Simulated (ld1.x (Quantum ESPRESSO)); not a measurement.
**PBEsol PAW dataset for In, fully relativistic all-electron reference.**

- Element: In
- Generator: ld1.x (Quantum ESPRESSO) 7.5
- Type: PAW
- Functional: PBEsol
- Relativity: fully relativistic
- Frozen core: [Ar] 3d10
- Valence charge: 21
- Reference configuration: 4s2 4p6 4d10 5s1 5p0 (charge +2)
- Partial waves: 4s (bound): rcut 1.55, rcutus 1.80 bohr; 5s (bound): rcut 1.55, rcutus 1.80 bohr; 4p (bound): rcut 1.20, rcutus 1.45 bohr; 5p (bound, empty): rcut 1.20, rcutus 1.45 bohr; 4d (bound): rcut 1.55, rcutus 2.00 bohr; 4d channel at -2.15 Ry: rcut 1.55, rcutus 2.00 bohr
- Local potential: all-electron potential smoothed inside 1.20 bohr (lloc = -1)
- Core correction: Bessel-smoothed model core inside 1.20 bohr
- Augmentation charge: BG, radius 1.00 bohr

Open shells are filled in proportion to 2j + 1 (rel_dist='average').

All-electron outer shells of the reference configuration (PBEsol, scalar-relativistic, ld1.x):

| shell | level (eV) | outermost node (bohr) | outermost maximum (bohr) |
| --- | --- | --- | --- |
| 3d | -450.77 | – | 0.26 |
| 4s | -137.60 | 0.41 | 0.77 |
| 4p | -96.12 | 0.42 | 0.82 |
| 4d | -36.53 | 0.40 | 0.94 |
| 5s | -23.68 | 1.02 | 2.03 |
| 5p | -16.14 | 1.13 | 2.45 |

Results:

```
Configuration tests : test run stopped at test 1 of 7 (negative rho)
```

The ghost test of this file was not conclusive.

Generation and tests took about 3.5 s on one core of a shared server CPU.
